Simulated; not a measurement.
Isolated molecules relaxed with PBE0-D4/def2-TZVP; ΔE leaves out vibrations. CCSD(T)/CBS adds triple-zeta CCSD(T) − MP2 to the extrapolated MP2 energy (def2 sets, frozen cores). This one scheme is used for every species. Functionals use def2-TZVPP. def2 core potentials past Kr. For In outer-core shells are correlated without core-valence functions, which leaves a few kJ/mol of doubt a bond. One conformer a species, not always the lowest.

Consider the ligand exchange at the In–C bond: `[CH3][In]([CH3])[SH]` + H₂S → `[CH3][In]([SH])[SH]` + CH₄.

| level | ΔE (kJ/mol) | difference from CCSD(T)/CBS |
| --- | --- | --- |
| PBE-D4 | -120.2 | -1.6 |
| r2SCANh-D4 | -124.9 | -6.3 |
| ωB97M-V | -118.0 | 0.6 |
| PBE | -119.5 | -0.9 |
| revPBE | -119.8 | -1.2 |
| r2SCAN | -124.6 | -6.0 |
| RPA@PBE/def2-TZVPP | -109.9 | 8.7 |
| CCSD/def2-SVP | -122.8 | -4.2 |
| MP2/def2-TZVPP | -118.5 | 0.1 |
| MP2/CBS(def2) | -121.9 | -3.3 |
| CCSD(T)/CBS | -118.6 | 0 |

Largest T1 diagnostic among the species: 0.013.

Leaving LDA and LC-ωPBE aside and taking each functional with its dispersion term where it has one, the values, not all of them listed here, spread over 9.7 kJ/mol, from B97M-V to ωB97M-V. LDA lies +3.7 kJ/mol from PBE without D4. At CCSD(T), def2-SVP lies −4.2 kJ/mol from the extrapolated value and def2-TZVPP +3.4 kJ/mol. From BLYP to BHLYP (50 % exact exchange), in def2-TZVPP and without D4, ΔE moves by −4.5 kJ/mol.

CCSD(T)/CBS has its own doubt, a few kJ/mol and more with outer-core shells, so smaller differences from it don't rank the levels.

Wall-clock times of runs on species here (3 to 11 atoms): PBE-D4/def2-TZVPP single point (4 runs), 0.2 to 2.7 s each; CCSD(T)/def2-SVP single point (4 runs), 0.15 to 4.4 s each; wB97M-V/def2-TZVPP single point (4 runs), 0.7 to 14 s each; PBE0-D4/def2-TZVP vibrational analysis (4 runs), 1.7 s to 2.8 min each. They ran on 2 to 4 threads of Intel Xeon Platinum 8375C or Intel Xeon Platinum 8581C (where recorded). Some hosts were shared with other jobs. The program was a development build.
